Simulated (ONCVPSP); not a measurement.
# Building the ONCV potential for copper (PBEsol, scalar-relativistic).

ONCVPSP 4.0.1 was run on this input:

```
# ATOM AND REFERENCE CONFIGURATION
# atsym  z   nc   nv     iexc    psfile
  Cu 29.00    5    2  -116133      upf
#
#   n    l    f
    1    0    2.00
    2    0    2.00
    2    1    6.00
    3    0    2.00
    3    1    6.00
    3    2    9.00
    4    0    2.00
#
# PSEUDOPOTENTIAL AND OPTIMIZATION
# lmax
    2
#
#   l,   rc,      ep,       ncon, nbas, qcut
    0    1.70    0.00    4    7    4.90
    1    1.60    0.22    4    8    4.90
    2    1.20    0.00    4    9   16.00
#
# LOCAL POTENTIAL
# lloc, lpopt,  rc(5),   dvloc0
    4    5    1.05    0.00
#
# VANDERBILT-KLEINMAN-BYLANDER PROJECTORs
# l, nproj, debl
    0    2    0.90
    1    2    2.70
    2    3    3.30
#
# MODEL CORE CHARGE
# icmod, fcfact, rcfact
    0    0.00    0.00
#
# LOG DERIVATIVE ANALYSIS
# epsh1, epsh2, depsh
   -2.00    5.00    0.02
#
# OUTPUT GRID
# rlmax, drl
    6.00    0.01
#
# TEST CONFIGURATIONS
# ncnf
    4
# nvcnf
#   n    l    f
    2
    3    2   10.00
    4    0    1.00
#
    2
    3    2   10.00
    4    0    0.00
#
    2
    3    2    9.00
    4    0    0.00
#
    2
    3    2    8.00
    4    0    0.00
#
```

Command:

```bash
oncvpsp.x < Cu.dat > Cu.out
```

The program printed (shortened: citation, most of the input echo, consistency checks and plot data are left out):

```
ONCVPSP  (Optimized Norm-Conservinng Vanderbilt PSeudopotential)
scalar-relativistic version 4.0.1

#   n    l    f        energy (Ha)
    1    0    2.00    -3.2516519E+02
    2    0    2.00    -3.9220577E+01
    2    1    6.00    -3.3888924E+01
    3    0    2.00    -4.3989493E+00
    3    1    6.00    -2.8358398E+00
    3    2    9.00    -3.5081469E-01
    4    0    2.00    -2.1431783E-01

Reference configufation results
  iterations    33
  all-electron total energy (Ha)   -1.65341747D+03

Begin loop to  construct optimized pseudo wave functions
and semi-local pseudopoentials for all angular momenta

   Wellstate for l =  0  n =  5
     eigenvalue =   0.6857
     asymptotic potential =   1.1857
     half-point radius =  4.2877

Calculating optimized projector #   1

 for l=   0

    Fraction of norm inside rc  0.160080
    Optimizing pswf for qcut=   4.90 a_B^-1,  ecut=  12.03 Ha
    Residual kinetic energy error=  1.45D-04 Ha

    Energy error per electron        Cutoff
         Ha          eV             Ha
         0.01000     0.27211        3.44
         0.00100     0.02721        5.59
         0.00010     0.00272       18.95
         0.00001     0.00027       41.89

Calculating optimized projector #   2

 for l=   0

    Fraction of norm inside rc  0.144940
    Optimizing pswf for qcut=   4.90 a_B^-1,  ecut=  12.03 Ha
    Residual kinetic energy error=  6.65D-05 Ha

    Energy error per electron        Cutoff
         Ha          eV             Ha
         0.01000     0.27211        5.42
         0.00100     0.02721        8.13
         0.00010     0.00272       11.44
         0.00001     0.00027       55.34

   Wellstate for l =  1  n =  4
     eigenvalue =   0.2200
     asymptotic potential =   0.7200
     half-point radius =  3.0761

   Wellstate for l =  1  n =  6
     eigenvalue =   2.9200
     asymptotic potential =   3.4200
     half-point radius =  3.6290

Calculating optimized projector #   1

 for l=   1

    Fraction of norm inside rc  0.130159
    Optimizing pswf for qcut=   4.89 a_B^-1,  ecut=  11.98 Ha
    Residual kinetic energy error=  4.08D-03 Ha

    Energy error per electron        Cutoff
         Ha          eV             Ha
         0.01000     0.27211        3.60
         0.00100     0.02721       55.39
         0.00010     0.00272       79.67
         0.00001     0.00027      108.88

Calculating optimized projector #   2

 for l=   1

    Fraction of norm inside rc  0.114968
    Optimizing pswf for qcut=   4.89 a_B^-1,  ecut=  11.98 Ha
    Residual kinetic energy error=  5.47D-02 Ha

    Energy error per electron        Cutoff
         Ha          eV             Ha
         0.01000     0.27211       20.07
         0.00100     0.02721       93.05
         0.00010     0.00272      109.18
         0.00001     0.00027      144.68

   Wellstate for l =  2  n =  5
     eigenvalue =   2.9492
     asymptotic potential =   3.4492
     half-point radius =  2.8520

   Wellstate for l =  2  n =  6
     eigenvalue =   6.2492
     asymptotic potential =   6.7492
     half-point radius =  2.6396

Calculating optimized projector #   1

 for l=   2

    Fraction of norm inside rc  0.749611
    Optimizing pswf for qcut=  15.99 a_B^-1,  ecut= 127.78 Ha
    Residual kinetic energy error=  3.65D-07 Ha

    Energy error per electron        Cutoff
         Ha          eV             Ha
         0.01000     0.27211       71.00
         0.00100     0.02721       85.64
         0.00010     0.00272       97.41
         0.00001     0.00027      107.73

Calculating optimized projector #   2

 for l=   2

    Fraction of norm inside rc  0.076026
    Optimizing pswf for qcut=  15.99 a_B^-1,  ecut= 127.78 Ha
    Residual kinetic energy error=  2.99D-08 Ha

    Energy error per electron        Cutoff
         Ha          eV             Ha
         0.01000     0.27211       67.39
         0.00100     0.02721       84.01
         0.00010     0.00272       97.60
         0.00001     0.00027      108.49

Calculating optimized projector #   3

 for l=   2

    Fraction of norm inside rc  0.089200
    Optimizing pswf for qcut=  15.99 a_B^-1,  ecut= 127.78 Ha
    Residual kinetic energy error=  2.26D-07 Ha

    Energy error per electron        Cutoff
         Ha          eV             Ha
         0.01000     0.27211       73.73
         0.00100     0.02721       90.93
         0.00010     0.00272      104.35
         0.00001     0.00027      114.55

Construct Vanderbilt / Kleinmman-Bylander projectors

B matrix Hermiticity error, ll=   0
   1   2    3.4559E-05

  Orthonormal projector coefficients  1.5008E+01  4.2404E+00

B matrix Hermiticity error, ll=   1
   1   2   -1.3066E-04

  Orthonormal projector coefficients -1.1700E+01  3.3093E+00

B matrix Hermiticity error, ll=   2
   1   2   -3.7446E-04
   1   3    5.2798E-04
   2   3    1.9514E-04

  Orthonormal projector coefficients -2.0341E+01 -8.2153E+00 -1.2727E+00

Pseudoatom total energy  -48.609264

Diagnostic tests using Vanderbilt-Kleinman-Bylander pseudopotentials
  1 or more projectors used as specified by nproj input data

   l    rcore       rmatch      e in        delta e   norm test  slope test

   0   1.7080042   1.7598629  -0.2143178   0.0000002   1.0000219   1.0000158
run_diag: lschvkbbe ERROR   2   1   0  60  6.85682176E-01  5.67113959E-01
   0   1.7080042   1.7598629   0.6856822  -0.1185682   0.0436060   0.0584918

   1   1.6088262   1.6576736   0.2200000   0.0000102   1.0003248   1.0003248
run_diag: lschvkbbe ERROR   2   2   1  60  2.92000000E+00  2.57800000E+00
   1   1.6088262   1.6576736   2.9200000  -0.3420000   0.1035211   0.1472213

   2   1.2000741   1.2365110  -0.3508147  -0.0000115   1.0001569   1.0001621
   2   1.2000741   1.2365110   2.9491853   0.0000716   1.0003374   1.0003374
   2   1.2000741   1.2365110   6.2491853   0.0001673   1.0004292   1.0004292

 Testing for bound ghosts
   n   l    E NL Schr. Eq   E Basis Diag.   E Cutoff

       0                       -2.971348     63.62  WARNING - GHOST(-)
   1   0       -0.214318       -0.187742     63.62

       1                       -1.770681    115.56  WARNING - GHOST(-)
   2   1       -0.041658        0.072693    115.56

   3   2       -0.350826       -0.345302    384.89

 Testing for highly-localized positive-energy ghosts
       l    <radius>/rc     E Basis Diag.   E Cutoff

       0        0.679921       21.088435     63.62  WARNING - GHOST(+)

Test configuration 0

   n   l     f        eae           eps        diff
   1   0  2.0000 -325.16519108
   2   0  2.0000  -39.22057682
   2   1  6.0000  -33.88892368
   3   0  2.0000   -4.39894928
   3   1  6.0000   -2.83583983
   3   2  9.0000   -0.35081469   -0.35082622   -1.15D-05
   4   0  2.0000   -0.21431783   -0.21431767    1.59D-07

    Total energies and differences
      AE_ref= -1.65341747D+03  AE_tst= -1.65341747D+03  dif=  0.00D+00
      PS_ref= -4.86092642D+01  PS_tst= -4.86092642D+01  dif=  1.04D-12
      PSP excitation error= -1.04D-12

Test configuration 1

   n   l     f        eae           eps        diff
   1   0  2.0000 -324.97347039
   2   0  2.0000  -39.00749990
   2   1  6.0000  -33.67798976
   3   0  2.0000   -4.20429104
   3   1  6.0000   -2.64592314
   3   2 10.0000   -0.18594224   -0.18312790    2.81D-03
   4   0  1.0000   -0.16936025   -0.17137260   -2.01D-03

    Total energies and differences
      AE_ref= -1.65341747D+03  AE_tst= -1.65349048D+03  dif= -7.30D-02
      PS_ref= -4.86092642D+01  PS_tst= -4.86791139D+01  dif= -6.98D-02
      PSP excitation error= -3.16D-03

Test configuration 2

   n   l     f        eae           eps        diff
   1   0  2.0000 -325.28907822
   2   0  2.0000  -39.31314948
   2   1  6.0000  -33.98450218
   3   0  2.0000   -4.51954537
   3   1  6.0000   -2.96243084
   3   2 10.0000   -0.50135177   -0.49706868    4.28D-03

    Total energies and differences
      AE_ref= -1.65341747D+03  AE_tst= -1.65319260D+03  dif=  2.25D-01
      PS_ref= -4.86092642D+01  PS_tst= -4.83783484D+01  dif=  2.31D-01
      PSP excitation error= -6.05D-03

Test configuration 3

   n   l     f        eae           eps        diff
   1   0  2.0000 -325.91458699
   2   0  2.0000  -39.95090070
   2   1  6.0000  -34.62084051
   3   0  2.0000   -5.14282741
   3   1  6.0000   -3.58067272
   3   2  9.0000   -1.08797326   -1.08175444    6.22D-03

    Total energies and differences
      AE_ref= -1.65341747D+03  AE_tst= -1.65240935D+03  dif=  1.01D+00
      PS_ref= -4.86092642D+01  PS_tst= -4.76008041D+01  dif=  1.01D+00
      PSP excitation error= -3.41D-04

Test configuration 4

   n   l     f        eae           eps        diff
   1   0  2.0000 -326.68603921
   2   0  2.0000  -40.74244185
   2   1  6.0000  -35.41044705
   3   0  2.0000   -5.89243288
   3   1  6.0000   -4.32233233
   3   2  8.0000   -1.79635582   -1.79675361   -3.98D-04

    Total energies and differences
      AE_ref= -1.65341747D+03  AE_tst= -1.65097639D+03  dif=  2.44D+00
      PS_ref= -4.86092642D+01  PS_tst= -4.61715266D+01  dif=  2.44D+00
      PSP excitation error=  3.34D-03
```

Note: ghosts flagged at negative energy: s at -80.9 eV, p at -48.2 eV; GHOST(+) flagged for s at 573.8 eV. A true bound ghost makes a file unfit for plane-wave use.

The run took about 4.4 s on one core of a shared server CPU.
